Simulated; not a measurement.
Results of a calculation; reference values are marked as such.
Pm IV, configuration [Kr] 4d10 4f4 5p6 6p2 (not the ground configuration). Level of theory: scalar-relativistic Kohn-Sham, revPBE, spin-polarised, spherical densities, finite nucleus; open shells are filled with parallel spins first (spin-orbit coupling, left out, can overturn this in heavy ions); Fermi nuclear charge, rms radius 4.962 fm (a radial shooting solver on a logarithmic mesh with Libxc functionals).

Local quantities along the radius. ELF = 1/(1 + alpha^2) is the electron localisation function; alpha = (tau - tau_W)/tau_unif compares the Pauli kinetic energy density with that of the uniform gas (summed over spins); 4 pi r^2 rho is in e/bohr. tau is taken from the large components.

r (bohr)    ELF    alpha  4 pi r^2 rho
0.001114  0.999  0.02410         4.056
0.001498  0.999  0.02492         6.575
0.00203   0.999  0.02672         10.62
0.00273   0.999  0.02983         16.56
0.0037    0.999  0.03527         25.34
0.004974  0.998  0.04439         36.83
0.006741  0.996  0.06133         51.17
0.009063  0.991  0.09359         65.63
0.01228   0.973   0.1655         77.11
0.01665   0.897   0.3396         80.79
0.02238   0.646   0.7410         76.33
0.03033   0.355    1.347         71.24
0.04078   0.381    1.274         77.98
0.05527   0.645   0.7420         97.37
0.07431   0.742   0.5895         106.6
0.1007    0.522   0.9574         90.83
0.1354    0.341    1.389         79.30
0.1835    0.631   0.7645         91.59
0.2487    0.734   0.6025         80.77
0.3344    0.301    1.523         44.03
0.4532    0.413    1.192         38.38
0.6093    0.747   0.5821         41.62
0.8257    0.514   0.9726         23.53
1.11      0.264    1.670         11.10
1.505     0.509   0.9822         6.847
2.023     0.251    1.729         2.777
2.741     0.144    2.436         1.112
3.715     0.674   0.6951        0.8007
4.995     0.432    1.146        0.2146
6.77      0.032    5.529       0.01468
9.102     0.000    81.39     0.0001932

On this mesh the ELF has minima near r = 0.035, 0.14, 0.39, 1.1, 2.4 bohr, which separate the shells, and maxima near 0.074 (0.74), 0.21 (0.74), 0.61 (0.75), 1.5 (0.51), 3.7 (0.67).

The run behind this needed 0.23 s of wall time on one thread (processor not recorded).
